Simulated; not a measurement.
Reactions of `C[CH2][GaH][SeH]`.

Program: an electronic-structure code. Geometries: PBE0-D4/def2-TZVP. ΔE: electronic, gas phase. CCSD(T)/CBS adds triple-zeta CCSD(T) − MP2 to the extrapolated MP2 energy (def2 sets, frozen cores). DFT in def2-TZVPP. B3LYP here is the variant with VWN-RPA as its local correlation; programs differ in this. For Ga, Se outer-core shells are correlated without core-valence functions, which leaves a few kJ/mol of doubt a bond. Scalar relativity is left out up to krypton. One conformer a species, not always the lowest.

```csv
reaction,B3LYP-D4 (kJ/mol),B2PLYP (kJ/mol),CCSD/CBS(def2) (kJ/mol),r2SCAN-D4 (kJ/mol),CCSD(T)/CBS(def2) (kJ/mol)
`C[CH2][GaH][SeH]` + `[F][GaH][Cl]` → `C[CH2][GaH][Cl]` + `[F][GaH][SeH]`,-4,-4,-3,-2,-2
`C[CH2][GaH][SeH]` + `[CH3][Ga]([NH2])[Cl]` → `[NH2][GaH][SeH]` + `C[CH2][Ga]([CH3])[Cl]`,5,4,5,5,6
`C[CH2][GaH][SeH]` + `CO[Si]O` → `[OH][GaH][SeH]` + `CC[Si]OC`,95,97,100,95,99
`C[CH2][GaH][SeH]` + `CCC(C)C(=O)O` → `CCOC(=O)C(C)CC` + `[GaH2][SeH]`,51,53,60,52,61
```

Largest T1 diagnostic: 0.014, for `CO[Si]O`.

Wall-clock times of runs on species here: PBE0-D4/def2-TZVP vibrational analysis (10 runs), 40 s to 2.8 min each. They ran on 2 to 4 threads of AMD EPYC 7R13 or Arm Neoverse V2 (where recorded), plus one NVIDIA H100 GPU for one of the runs. Some shared hosts and GPUs; development build.
